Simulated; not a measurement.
Program: an electronic-structure code. Geometries: PBE0-D4/def2-TZVP. ΔE: electronic, gas phase. CCSD(T)/CBS is the MP2 limit (def2-TZVPP, def2-QZVPP) plus CCSD(T) − MP2 in def2-TZVPP, frozen cores. DFT in def2-TZVPP. Scalar relativity is left out up to krypton. One conformer a species, not always the lowest.

Reaction (cleavage of the B–Zn bond): `[BH2][Zn][CH2]C` + `N=C(O)Cl` → `BOC(=N)Cl` + `C[CH2][ZnH]`

```
             level  ΔE (kJ/mol)  difference from CCSD(T)/CBS
           PBE0-D4       -122.8                          3.3
           ωB97X-V       -127.7                         -1.6
            B2PLYP       -131.1                         -5.0
               PBE       -119.3                          6.8
            r2SCAN       -125.7                          0.4
              PBE0       -120.6                          5.5
     HF/def2-TZVPP       -135.2                         -9.1
    MP2/def2-TZVPP       -131.5                         -5.4
SCS-MP2/def2-TZVPP       -132.6                         -6.5
   CCSD/def2-TZVPP       -129.7                         -3.6
CCSD(T)/def2-TZVPP       -130.4                         -4.3
     HF/def2-QZVPP       -136.2                        -10.1
SCS-MP2/def2-QZVPP       -130.6                         -4.5
      HF/CBS(def2)       -136.4                        -10.3
     MP2/CBS(def2)       -127.3                         -1.2
    CCSD/CBS(def2)       -125.4                          0.7
       CCSD(T)/CBS       -126.1                            0
```

Largest T1 diagnostic among the species: 0.014.

The D4 term adds −4.1 kJ/mol with B3LYP and −2.2 kJ/mol with PBE0; it sums over pairs of atoms, weighted by their polarisabilities, and B3LYP, whose exchange is more repulsive, gets the larger term. In def2-TZVPP, CCSD(T) changes the Hartree–Fock value by +4.8 kJ/mol (the triples alone add −0.7 kJ/mol) and MP2 changes it by +3.6 kJ/mol.

B3LYP here is the variant with VWN-RPA as its local correlation; programs differ in this.

CCSD(T)/CBS has its own doubt, a few kJ/mol, so smaller differences from it don't rank the levels.

Wall-clock times of runs on species here (6 to 11 atoms): PBE0-D4/def2-TZVPP single point (4 runs), 2 to 6 s each on 2 to 4 threads; wB97X-V/def2-TZVPP single point (4 runs), 5.5 to 16 s each on 2 to 4 threads; MP2/def2-QZVPP single point (2 runs), 10 to 36 s each on 2 threads; PBE0-D4/def2-TZVP relaxation (4 runs), 11 to 73 s each on 2 to 4 threads; PBE0-D4/def2-TZVP vibrational analysis (3 runs), 58 s to 3.9 min each on 2 to 4 threads; CCSD(T)/def2-TZVPP single point (2 runs), 30 s to 3.1 min each on 2 threads. They ran on various Arm Neoverse processors. The hosts were shared, so the times are rough. The program was a development build.
